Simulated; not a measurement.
CH$_{7}$BN$_{2}$S, SMILES `NBC(N)S`. Total charge 0; spin multiplicity 1. The geometry is a stationary point of PBE0-D4/def2-TZVP. It is one conformer, not always the lowest.

```xyz
12

N     0.565    1.393   -1.212
B     0.747    0.506   -0.155
C    -0.371   -0.531    0.234
N     0.132   -1.765    0.768
S    -1.184    0.344    1.655
H     1.226    2.117   -1.435
H    -0.255    1.405   -1.795
H     1.766    0.537    0.472
H    -1.145   -0.654   -0.535
H     0.955   -2.090    0.283
H    -0.564   -2.497    0.799
H    -1.872    1.235    0.921
```

Q: What is the dipole moment at B3LYP/def2-TZVPP? (Best estimate.)

A: Computed: 3.52 D, with components (-0.35, 0.19, -3.50) D in this frame, pointing from negative to positive charge.

Q: And with PBE, r2SCAN, ωB97M-V? (Estimate.)

A: the program gave: PBE 3.48 D, r2SCAN 3.56 D, ωB97M-V 3.57 D.

Q: Give the Mulliken charges with B3LYP, ωB97M-V, r2SCAN in def2-TZVPP. (An estimate is asked.)

A: Computed: 
```csv
atom,B3LYP,ωB97M-V,r2SCAN
N1,-0.27,-0.24,-0.32
B2,-0.05,-0.10,0.01
C3,0.07,0.00,0.11
N4,-0.34,-0.30,-0.38
S5,-0.17,-0.15,-0.18
H6,0.17,0.14,0.18
H7,0.14,0.12,0.16
H8,0.02,0.08,0.00
H9,0.09,0.12,0.06
H10,0.14,0.12,0.15
H11,0.13,0.11,0.14
H12,0.08,0.09,0.07
```

B3LYP here is the variant with VWN-RPA as its local correlation; programs differ in this.

Wall times of runs on this molecule (12 atoms): PBE0-D4/def2-TZVPP single point, 3.2 s; B97M-V/def2-TZVPP single point, 9.5 s; wB97M-V/def2-TZVPP single point, 12 s; PBE0-D4/def2-TZVP relaxation, 43 s; PBE0-D4/def2-TZVP vibrational analysis, 2.5 min. They ran on 4 threads (processor not recorded). The program was a development build.
